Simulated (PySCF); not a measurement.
C5H9O, doublet, at a GFN2-xTB geometry; R2SCAN/3-21G run with PySCF.

A correct input:

The PySCF input:
```python
from pyscf import gto, scf, dft

mol = gto.Mole()
mol.atom = '''
    C     2.645437   -0.549776   -0.157172
    C     1.321878   -0.053058   -0.538408
    C     0.307764   -0.219628    0.642766
    C    -1.030590    0.329333    0.212643
    C    -1.973039   -0.692546   -0.370200
    O    -1.303794    1.500484    0.300663
    H     3.306316    0.063277    0.424503
    H     2.896744   -1.585310   -0.283574
    H     0.933323   -0.603737   -1.398053
    H     1.356360    1.011461   -0.780733
    H     0.236581   -1.273767    0.907886
    H     0.680663    0.351495    1.493167
    H    -2.830305   -0.202163   -0.823323
    H    -1.458979   -1.302059   -1.109513
    H    -2.319054   -1.349022    0.426561
'''
mol.basis = '3-21g'
mol.charge = 0
mol.spin = 1
mol.verbose = 3
mol.build()

mf = dft.UKS(mol)
mf.xc = 'r2scan'
mf.kernel()
mf.analyze()
```

It converges to -269.46012 Eh.

Edit:
```diff
 mol.charge = 0
-mol.spin = 1
 mol.build()
```

Question: What happens when this is run?

Answer: spin was left out for an open shell. The run stops with an error: `RuntimeError: Electron number 47 and spin 0 are not consistent`.

Edit:
```diff
 mf = dft.UKS(mol)
-mf.xc = 'r2scan'
+mf0 = mf
+mf = mf0.density_fit(auxbasis='def2-universal-jkfit')
+mf0.xc = 'r2scan'
 mf.kernel()
```

Question: What happens when this is run?

Answer: xc was set on the first object after density_fit() had made a second one. The run ends without an error, but with the wrong result: -267.24071 Eh against -269.46012 Eh for the correct input (2.22 Eh). Signs: functional in use LDA,VWN in place of r2scan; <S^2> 0.75 in place of 0.76.

Edit:
```diff
 mol.atom = '''
-    C     2.645437   -0.549776   -0.157172
-    C     1.321878   -0.053058   -0.538408
-    C     0.307764   -0.219628    0.642766
-    C    -1.030590    0.329333    0.212643
-    C    -1.973039   -0.692546   -0.370200
-    O    -1.303794    1.500484    0.300663
-    H     3.306316    0.063277    0.424503
-    H     2.896744   -1.585310   -0.283574
-    H     0.933323   -0.603737   -1.398053
-    H     1.356360    1.011461   -0.780733
-    H     0.236581   -1.273767    0.907886
-    H     0.680663    0.351495    1.493167
-    H    -2.830305   -0.202163   -0.823323
-    H    -1.458979   -1.302059   -1.109513
-    H    -2.319054   -1.349022    0.426561
+C     2.64543748   -0.54977576   -0.15717176
+C     1.32187780   -0.05305792   -0.53840797
+C     0.30776423   -0.21962833    0.64276578
+C    -1.03059009    0.32933299    0.21264321
+C    -1.97303878   -0.69254551   -0.37020000
+O    -1.30379412    1.50048409    0.30066287
+H     3.30631639    0.06327695    0.42450348
+H     2.89674422   -1.58530958   -0.28357437
+H     0.93332272   -0.60373684   -1.39805257
+H     1.35635955    1.01146063   -0.78073310
+H     0.23658143   -1.27376742    0.90788636
+H     0.68066251    0.35149472    1.49316681
+H    -2.83030453   -0.20216272   -0.82332323
+H    -1.45897857   -1.30205914   -1.10951311
+H    -2.12874581   -0.98796009   -0.01165750
 '''
```

Question: Predict the outcome of the edited job.

Answer: Atom 15 was placed far too close to atom 5. The run ends without an error, but with the wrong result: -268.43843 Eh against -269.46012 Eh for the correct input (641.1 kcal/mol). Signs: nuclear repulsion 233.42 Eh in place of 228.85 Eh.
